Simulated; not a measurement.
Results of a calculation; reference values are marked as such.
Kinetic energies: the exact non-interacting value of the Kohn-Sham orbitals and orbital-free approximations, in hartree. Species: Ne [Ne]; Si3+ [Ne] 3s1; Fe3+ [Ar] 3d5; Ba2+ [Xe]; Kr [Kr]. Code: a radial shooting solver on a logarithmic mesh with Libxc functionals. Model: non-relativistic Kohn-Sham, PBE, spin-polarised, spherical densities, point nucleus. Every spin shell is full or empty, so the densities are truly spherical. Functionals are evaluated on that one density, not self-consistently.

[
 {"functional": "exact", "Ne": "128.563", "Si3+": "286.738", "Fe3+": "1260.47", "Ba2+": "7882.52", "Kr": "2751.84"},
 {"functional": "Thomas-Fermi", "Ne": "117.57", "Si3+": "265.12", "Fe3+": "1178.0", "Ba2+": "7476.4", "Kr": "2590.3"},
 {"functional": "von Weizsacker", "Ne": "90.329", "Si3+": "183.14", "Fe3+": "657.63", "Ba2+": "3157.4", "Kr": "1275.3"},
 {"functional": "TF + vW", "Ne": "207.90", "Si3+": "448.26", "Fe3+": "1835.6", "Ba2+": "10634", "Kr": "3865.6"},
 {"functional": "TF + vW/9", "Ne": "127.61", "Si3+": "285.47", "Fe3+": "1251.1", "Ba2+": "7827.2", "Kr": "2732.0"},
 {"functional": "LC94", "Ne": "128.35", "Si3+": "287.32", "Fe3+": "1260.5", "Ba2+": "7885.4", "Kr": "2753.0"},
 {"functional": "APBEK", "Ne": "128.53", "Si3+": "287.68", "Fe3+": "1261.7", "Ba2+": "7889.1", "Kr": "2755.0"},
 {"functional": "revAPBEK", "Ne": "129.14", "Si3+": "288.82", "Fe3+": "1265.1", "Ba2+": "7902.2", "Kr": "2761.0"},
 {"functional": "Perdew 92", "Ne": "127.63", "Si3+": "285.51", "Fe3+": "1251.2", "Ba2+": "7827.9", "Kr": "2732.3"},
 {"functional": "Thakkar", "Ne": "128.30", "Si3+": "286.86", "Fe3+": "1255.6", "Ba2+": "7832.0", "Kr": "2738.7"},
 {"functional": "Pearson", "Ne": "125.31", "Si3+": "281.86", "Fe3+": "1244.0", "Ba2+": "7810.4", "Kr": "2722.7"},
 {"functional": "LKT", "Ne": "175.57", "Si3+": "380.65", "Fe3+": "1577.7", "Ba2+": "9328.7", "Kr": "3351.2"},
 {"functional": "PG1", "Ne": "167.19", "Si3+": "363.34", "Fe3+": "1513.4", "Ba2+": "9016.0", "Kr": "3225.3"},
 {"functional": "DePristo-Kress", "Ne": "128.04", "Si3+": "287.08", "Fe3+": "1259.6", "Ba2+": "7871.6", "Kr": "2749.9"},
 {"functional": "Ernzerhof", "Ne": "128.76", "Si3+": "287.64", "Fe3+": "1256.8", "Ba2+": "7847.7", "Kr": "2741.4"}
]

Timing: 5 timed runs behind this took 0.16 to 0.3 s of wall time each (median 0.22 s), on one thread (processor not recorded).
